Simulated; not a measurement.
The same ligand exchange along the group F, Cl, Br.

Program: an electronic-structure code. Geometries: PBE0-D4/def2-TZVP. ΔE: electronic, gas phase. CCSD(T)/CBS adds triple-zeta CCSD(T) − MP2 to the extrapolated MP2 energy (def2 sets, frozen cores). This one scheme is used for every species. Functionals use def2-TZVPP. For Br, Ge outer-core shells are correlated without core-valence functions, which leaves a few kJ/mol of doubt a bond. Scalar relativity is left out up to krypton. One conformer a species, not always the lowest.

```tsv
reaction	HF/CBS(def2) (kcal/mol)	ωB97X-V (kcal/mol)	CCSD/CBS(def2) (kcal/mol)	CCSD(T)/CBS(def2) (kcal/mol)
`[OH][Al]([F])[O][SiH3]` + `N[CH2][GeH3]` → `[SiH3]N[CH2][GeH3]` + `[OH][Al]([OH])[F]`	19.8	14.8	15.6	14.9
`[OH][Al]([Cl])[O][SiH3]` + `N[CH2][GeH3]` → `[SiH3]N[CH2][GeH3]` + `[OH][Al]([OH])[Cl]`	19.5	14.8	15.5	14.9
`[OH][Al]([Br])[O][SiH3]` + `N[CH2][GeH3]` → `[SiH3]N[CH2][GeH3]` + `[OH][Al]([OH])[Br]`	19.2	14.7	15.5	14.9
```

Largest T1 diagnostic: 0.012, for `[OH][Al]([OH])[F]`.

Wall-clock times of runs on species here: PBE0-D4/def2-TZVP vibrational analysis (8 runs), 79 s to 2.3 min each. They ran on 2 to 4 threads of various Arm Neoverse and Intel Xeon processors (where recorded). Some shared hosts; development build.
